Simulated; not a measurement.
C2H5BO (SMILES B1CCO1): the energy to break a bond

C2H5BO: 9 atoms, total charge 0, spin state singlet. SMILES: `B1CCO1`. Geometry: optimised at PBE0/def2-SVP.

| atom | x (Å) | y (Å) | z (Å) |
| --- | --- | --- | --- |
| B | -0.4042 | 0.3003 | -1.0836 |
| C | 0.5083 | 0.6183 | 0.1737 |
| C | -0.1018 | -0.7211 | 0.6137 |
| O | -0.8835 | -0.8772 | -0.5950 |
| H | -0.7032 | 0.7747 | -2.1526 |
| H | 0.2358 | 1.4893 | 0.7874 |
| H | 1.5972 | 0.6170 | 0.0198 |
| H | -0.7625 | -0.6864 | 1.4946 |
| H | 0.6023 | -1.5611 | 0.7249 |

Wanted: the dissociation energy of the H7–C2 bond into doublet H and doublet C2H4BO (shapes relaxed at PBE0/def2-SVP, no zero-point term). 1 Eh = 2625.50 kJ/mol = 27.2114 eV. Totals in Eh; open shells run unrestricted unless said.

```
          level  program       C2H5BO  doublet H  doublet C2H4BO
 SVWN5/def2-SVP  unnamed  -177.608854  -0.477468     -176.951874
   PBE/def2-SVP  unnamed  -178.936364  -0.498629     -178.277378
r2SCAN/def2-SVP  unnamed  -179.059126  -0.499209     -178.401067
```

**Question.** Work out the dissociation energy at each level.

**Answer.** 
1. SVWN5/def2-SVP: (-0.477468) + (-176.951874) − (-177.608854) = 0.179512 Eh = 471.3 kJ/mol = 4.88 eV.
2. PBE/def2-SVP: (-0.498629) + (-178.277378) − (-178.936364) = 0.160357 Eh = 421.0 kJ/mol = 4.36 eV.
3. r2SCAN/def2-SVP: (-0.499209) + (-178.401067) − (-179.059126) = 0.158850 Eh = 417.1 kJ/mol = 4.32 eV.

The levels span 417 to 471 kJ/mol; no measured value is set beside them. A bond enthalpy at 298 K also holds the loss of zero-point energy and thermal terms.

Run times: 9 timed runs behind this took 0.06 to 4.5 s of wall time each (median 1 s), on one thread of Arm Neoverse V2. Launch command of the longest: `dft run input.yaml --threads 1 --pin off --max-ram 3480MiB --events-out events.jsonl --progress --plain --runs-dir runs`. The hosts were shared, and the program was a development build.
